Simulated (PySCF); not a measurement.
Ligands exchanged one at a time, Sn SiH3-C2H5. All species are isolated molecules in the gas phase. One relaxed conformer stands for each flexible species; it need not be the lowest. Strings in code marks are SMILES.

Method: PySCF with PBE-D3(BJ)/def2-TZVP // PBE0-D3(BJ)/def2-SVP. 

```json
[
 {"species": "0 of 4 SiH3 replaced by C2H5", "HOMO (eV)": "[?]", "S1 oscillator strength": "0.016", "LUMO (eV)": "-1.32"},
 {"species": "1 of 4 SiH3 replaced by C2H5 (`C[CH2][Sn]([SiH3])([SiH3])[SiH3]` (C–C–Sn–Si torsion 58°))", "HOMO (eV)": "-6.43", "S1 oscillator strength": "[?]", "LUMO (eV)": "-1.22"},
 {"species": "2 of 4 SiH3 replaced by C2H5", "HOMO (eV)": "-6.23", "S1 oscillator strength": "0.001", "LUMO (eV)": "-0.94"},
 {"species": "4 of 4 SiH3 replaced by C2H5 (`C[CH2][Sn]([CH2]C)([CH2]C)[CH2]C`)", "HOMO (eV)": "-5.87", "S1 oscillator strength": "0.018", "LUMO (eV)": "[?]"}
]
```

### Question
Fill in the missing entries.

### Answer

- 0 of 4 SiH3 replaced by C2H5, HOMO (eV): -6.63
- 1 of 4 SiH3 replaced by C2H5 (`C[CH2][Sn]([SiH3])([SiH3])[SiH3]` (C–C–Sn–Si torsion 58°)), S1 oscillator strength: 0.012
- 4 of 4 SiH3 replaced by C2H5 (`C[CH2][Sn]([CH2]C)([CH2]C)[CH2]C`), LUMO (eV): -0.21
